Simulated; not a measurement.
`CB[SiH](F)F` + CH₃OH → `CBCO` + `F[SiH2]F`  (formal exchange of groups at a B–Si bond)

Gas-phase electronic energies from the program, PBE0-D4/def2-TZVP geometries. CCSD(T)/CBS adds triple-zeta CCSD(T) − MP2 to the extrapolated MP2 energy (def2 sets, frozen cores). This one scheme is used for every species. DFT in def2-TZVPP. B3LYP here is the variant with VWN-RPA as its local correlation; programs differ in this. Each species was taken in one conformer, which may not be the lowest.

```tsv
level	ΔE (kJ/mol)
B3LYP-D4	-27.9
B2PLYP	-31.6
PBE	-26.4
r2SCAN	-31.5
HF/def2-TZVPP	-30.5
SCS-MP2/def2-TZVPP	-32.9
SCS-MP2/def2-QZVPP	-33.1
MP2/CBS(def2)	-35.2
```

(1) What does CCSD(T)/CBS give? (Best estimate.)

Largest T1 diagnostic among the species: 0.012.

Answers

(1) The calculation gave: -30.2 kJ/mol. The listed levels differ from it by 2.3, -1.4, 3.8, -1.3, -0.3, -2.7, -2.9, -5.0 kJ/mol.

CCSD(T)/CBS has its own doubt, a few kJ/mol and more with outer-core shells, so smaller differences from it don't rank the levels.

Wall-clock times of runs on species here (5 to 11 atoms): PBE0-D4/def2-TZVPP single point (4 runs), 0.6 to 3.1 s each; CCSD(T)/def2-TZVPP single point (4 runs), 1.7 s to 1.8 min each. They ran on 2 to 4 threads of Arm Neoverse V1 or Arm Neoverse V2 (where recorded). Some hosts were shared, and the program was a development build.
